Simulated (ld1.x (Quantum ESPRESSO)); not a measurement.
## Before and after: ultrasoft potential for Bk (Z = 97)

berkelium (Bk), ultrasoft, made with ld1.x (Quantum ESPRESSO) 7.5 (LDA (PZ), scalar-relativistic). Core [Xe] 4f14 5d10, reference 5f9 6s2 6p6 6d0 7s2 7p0. Waves: 6s (bound): rcut 2.00, rcutus 2.20 bohr; 7s (bound): rcut 2.00, rcutus 2.20 bohr; 6p (bound): rcut 2.20, rcutus 2.60 bohr; 7p (bound, empty): rcut 2.20, rcutus 2.60 bohr; 6d (bound, empty): rcut 3.70, rcutus 4.70 bohr; 6d channel at 4.45 Ry: rcut 3.70, rcutus 4.70 bohr; 5f (bound): rcut 0.90, rcutus 1.10 bohr; 5f channel at 0.9 Ry: rcut 0.90, rcutus 1.10 bohr. Local part: all-electron potential smoothed inside 2.90 bohr (lloc = -1). Core correction: Bessel-smoothed model core inside 0.65 bohr. Augmentation charge: PSQ, inside the norm-conserving radii.

Change: local potential all-electron potential smoothed inside 3.58 bohr (lloc = -1).

Cutoffs: the cutoffs (Ry, on a coarse ladder) from which the occupation-weighted sum of valence levels, in a spherical-Bessel basis at the reference potential, stays within 10 and 1 mRy of its value at 400 Ry; they do not see the model core or the augmentation charge, which bear on the density cutoff. Errors are all-electron minus pseudo energies relative to the spin-unpolarised reference configuration.

**Question.** What does the change do?

**Answer.** The potential gets neither clearly harder nor softer (160 Ry and 260 Ry → 160 Ry and 260 Ry); the f channel sets the loose cutoff, while the largest relative change is in s, which becomes harder; the number of tests that count goes from 9 to 1 (the test run of the changed file stopped, so its transferability is not established); the range in which the p phases agree widens (upper end 1.3 → at the end of the scan); neither file shows a bound ghost at the reference potential, the only one tested.

```tsv
quantity	base	changed
cutoff, loose	160 Ry	160 Ry
cutoff, tight	260 Ry	260 Ry
loose cutoff by channel (10 mRy a level)	s 12 Ry, p 10 Ry, f 100 Ry	s 15 Ry, p 10 Ry, f 100 Ry
bound ghosts	none	none
tests counted (converged, no solver errors)	9 of 9	1 of 9 (the test run stopped)
error for 5f9 6s2 6p6 6d0 7s1 7p0, meV [ΔE 6.79 eV]	-7.2	-7.5
s: phases at 5.11 bohr within 0.05 rad from the reference energy up to (Ry; the scan ends near 5)	3.0	3.2
p: phases at 5.11 bohr within 0.05 rad from the reference energy up to (Ry; the scan ends near 5)	1.3	to the end of the scan
d: phases at 5.11 bohr within 0.05 rad from the reference energy up to (Ry; the scan ends near 5)	0.3	0.1
f: phases at 5.11 bohr within 0.05 rad from the reference energy up to (Ry; the scan ends near 5)	n/a	n/a
lowest overlap eigenvalue by channel	s 0.12, p 0.12, d 0.05, f 1.00	s 0.16, p 0.10, d 0.08, f 1.00
```

Changed file: Tests not counted: 5f9 6s2 6p6 6d0 7s0 7p0 (solver errors, printed error -2638 eV).

Cost: of two timed runs behind this, the shorter needed 2.2 s of wall time and the longer 4.8 s, on one thread (processor not recorded).
